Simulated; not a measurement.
Results of a calculation; reference values are marked as such.
Problem. Species: Ds. Configuration: [Rn] 5f14 6d9 7s1 (a chosen configuration; the ground configuration is not known). Level of theory: non-relativistic Kohn-Sham, TPSS, spin-polarised, spherical densities, point nucleus; open shells are filled with parallel spins first (spin-orbit coupling, left out, can overturn this in heavy ions); meta-GGA in the generalised Kohn-Sham scheme; relativity is left out, which matters for an element this heavy (a radial shooting solver on a logarithmic mesh with Libxc functionals). Some entries of the table are withheld. Estimate them.

orbital,occ.,eigenvalue (eV),<r^2> (bohr^2)
1s up,1,-145651.0,0.0002516
1s down,1,-145651.0,0.0002516
2s up,1,-26192.10,0.003814
2s down,1,-26192.06,0.003814
2p up,3,-25485.03,0.002788
2p down,3,-25485.00,0.002788
3s up,1,-7007.646,0.02237
3s down,1,-7007.632,0.02237
3p up,3,-6648.819,0.02024
3p down,3,-6648.804,0.02024
3d up,5,-5980.366,0.01507
3d down,5,-5980.341,0.01507
4s up,1,-1950.924,0.09443
4s down,1,-1950.906,0.09442
4p up,3,-1774.818,0.09316
4p down,3,-1774.796,0.09316
4d up,5,-1444.655,0.08870
4d down,5,-1444.625,0.08870
4f up,7,-980.2472,0.07593
4f down,7,-980.2161,0.07593
5s up,1,-463.5235,0.3623
5s down,1,-463.4742,0.3624
5p up,3,-387.2084,0.3823
5p down,3,-387.1601,0.3823
5d up,5,-249.0666,0.4332
5d down,5,-249.0126,0.4331
5f up,7,-74.0744,0.5998
5f down,7,-73.9703,0.5986
6s up,1,(1),1.664
6s down,1,(2),1.658
6p up,3,-44.3120,2.006
6p down,3,-43.7740,1.995
6d up,5,-8.0729,4.035
6d down,4,-7.3155,3.976
7s up,1,-3.9056,15.55
7s down,0,-3.0122,16.77

Solution. 
(1) 6s up eigenvalue (eV): -68.4452
(2) 6s down eigenvalue (eV): -67.9865

Time and hardware: the run behind this took 0.37 s on one thread (processor not recorded).
